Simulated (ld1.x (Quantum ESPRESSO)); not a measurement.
## Pseudopotential generation for zirconium (Zr): TM, PBEsol, scalar-relativistic.

The input file (ld1.x (Quantum ESPRESSO) 7.5):

```
&input
   title='Zr', zed=40., rel=1, dft='PBESOL', iswitch=3,
   config='[Kr] 4d2 5s2 5p0',
   nld=3, rlderiv=2.50, eminld=-6.0, emaxld=5.0, deld=0.02
 /
 &inputp
   pseudotype=2, tm=.true., lloc=0,
   nlcc=.true., new_core_ps=.true., rcore=0.25,
   file_pseudopw='Zr.UPF', file_wfcaegen='ae.wfc', file_wfcncgen='nc.wfc', file_beta='beta', file_chi='chi'
 /
3
4P  2  1   6.00   0.00  2.30  2.30  0.0
4D  3  2   2.00   0.00  2.20  2.20  0.0
4S  1  0   2.00   0.00  0.45  0.45  0.0
 &test
   configts(1)='4s2 4p6 4d2 5s2 5p0'
 /
```

Command:

```bash
ld1.x < Zr.in > Zr.out
```

Resulting log (shortened: banner, matrices, multipoles, cross overlaps and the repeated all-electron block are left out):

```
[... start of the log left out ...]
     --------------------- Generating NC pseudopotential ---------------------

      Generating local pot.: lloc=0, matching radius rcloc =   0.4500

      Computing core charge for nlcc:

       r > 0.25 : true rho core
      Core charge pseudized with two Bessel functions
      Integrated core pseudo-charge :  24.85

      Wfc   4P  rcut= 2.307  Using Troullier-Martins method

      Wfc   4D  rcut= 2.195  Using Troullier-Martins method

       Warning: n=1, l=0 expected 0 nodes, found 1
       Setting wfc to zero for this iteration
       (This warning will only be printed once per wavefunction)

       Warning: n=2, l=0 expected 1 nodes, found 2
       Setting wfc to zero for this iteration
       (This warning will only be printed once per wavefunction)

     ------------------- End of pseudopotential generation -------------------

     Computing logarithmic derivative in   2.50275

       Warning: n=2, l=1 expected 0 nodes, found 1
       Setting wfc to zero for this iteration
       (This warning will only be printed once per wavefunction)

 %%%%%%%%%%%%%%%%%%%%%%%%%%%%%%%%%%%%%%%%%%%%%%%%%%%%%%%%%%%%%%%%%%%%%%%%%%%%%%
     Error in routine run_pseudo (1):
     Errors in PS-KS equation
 %%%%%%%%%%%%%%%%%%%%%%%%%%%%%%%%%%%%%%%%%%%%%%%%%%%%%%%%%%%%%%%%%%%%%%%%%%%%%%

     stopping ...
```

The run stopped because the pseudo-atom solver did not find the valence states with the expected number of nodes, which is the usual sign of a ghost state.

The run took about 0.93 s on one core of a shared server CPU.
